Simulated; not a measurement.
The numbers below are computed, except where a source is named.
Question: These are the eigenvalues of the occupied orbitals of an atom or ion with whole-number occupations (Ry). Level of theory: Dirac Kohn-Sham, PBEsol, spin-unpolarised, spherical densities, finite nucleus; Fermi nuclear charge, rms radius of each element as measured or else 0.836 A^(1/3) + 0.57 fm (a radial shooting solver on a logarithmic mesh with Libxc functionals).

| orbital | eigenvalue |
|---|---|
| 1s1/2 | -13719.68 |
| 2s1/2 | -2774.939 |
| 2p1/2 | -2704.556 |
| 2p3/2 | -1948.021 |
| 3s1/2 | -741.4977 |
| 3p1/2 | -706.6114 |
| 3p3/2 | -524.1742 |
| 3d3/2 | -468.8616 |
| 3d5/2 | -437.3050 |
| 4s1/2 | -210.6530 |
| 4p1/2 | -193.5440 |
| 4p3/2 | -141.7771 |
| 4d3/2 | -114.9807 |
| 4d5/2 | -106.5327 |
| 4f5/2 | -71.34132 |
| 4f7/2 | -68.86559 |
| 5s1/2 | -54.24820 |
| 5p1/2 | -46.62320 |
| 5p3/2 | -31.87483 |
| 5d3/2 | -20.71356 |
| 5d5/2 | -18.60451 |
| 6s1/2 | -9.69210 |
| 6p1/2 | -6.96160 |
| 5f5/2 | -5.48788 |
| 5f7/2 | -5.04867 |
| 6p3/2 | -3.90520 |
| 6d3/2 | -0.84090 |
| 7s1/2 | -0.73658 |
| 6d5/2 | -0.61005 |
| 7p1/2 | -0.24552 |

Which element is it, and in what charge state? The configuration may be excited. Open shells, if any, fill j = l - 1/2 first.

Answer: Z = 111, roentgenium, charge 0: Rg in [Rn] 5f13 6d10 7s1 7p1. The list shows which subshells hold electrons but not how many an open one holds; the 1s level, -6859.8 hartree, gives Z - s = 117.1 by -(Z - s)^2/2, which with screening and relativity narrows Z to a few neighbours, and the depths of the outer levels then fix element, charge and occupations together.

Timing: the run behind this took 0.29 s of wall time on one thread (processor not recorded).
